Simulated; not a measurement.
`B[SiH](F)S` and `F[SiH2][SiH](F)S` differ in one atom or group.

PBE0-D4/def2-TZVP geometries, multiplicity 1. Each molecule was computed in one conformer, which needn't be the lowest. `B[SiH](F)S` holds a close contact that its SMILES doesn't draw: S···B 2.08 Å.

```tsv
property	`B[SiH](F)S`
size of the dipole moment (ωB97M-V/def2-TZVPP) / D	1.03
HOMO energy (ωB97M-V/def2-TZVPP) / eV	-9.56
HOMO energy (PBE/def2-TZVPP) / eV	-6.38
LUMO energy (B3LYP/def2-TZVPP) / eV	-0.87
LUMO energy (ωB97M-V/def2-TZVPP) / eV	1.12
size of the dipole moment (B3LYP/def2-TZVPP) / D	1.00
```

Problem. What does the change do to each property? (Estimate.)

Solution. Computed: 
| property | `F[SiH2][SiH](F)S` | shift |
| --- | --- | --- |
| size of the dipole moment (ωB97M-V/def2-TZVPP) / D | 1.41 | 0.38 |
| HOMO energy (ωB97M-V/def2-TZVPP) / eV | -10.09 | -0.53 |
| HOMO energy (PBE/def2-TZVPP) / eV | -6.77 | -0.39 |
| LUMO energy (B3LYP/def2-TZVPP) / eV | -1.33 | -0.46 |
| LUMO energy (ωB97M-V/def2-TZVPP) / eV | 0.64 | -0.48 |
| size of the dipole moment (B3LYP/def2-TZVPP) / D | 1.43 | 0.43 |

The zero-point energy changes by -2.2 kJ/mol with +3 modes. Dipoles are sizes alone; their direction can turn.

B3LYP here is the variant with VWN-RPA as its local correlation; programs differ in this.

Wall-clock times of runs on species here (8 to 9 atoms): PBE0-D4/def2-TZVPP single point (2 runs), 2.7 to 3.4 s each; B97M-V/def2-TZVPP single point (2 runs), 8 to 9.5 s each; PBE0-D4/def2-TZVP relaxation (2 runs), 24 to 38 s each; PBE0-D4/def2-TZVP vibrational analysis (2 runs), 91 s to 2.1 min each. They ran on 2 to 4 threads of AMD EPYC 7B13 or Arm Neoverse V1. The hosts were shared, and the program was a development build.
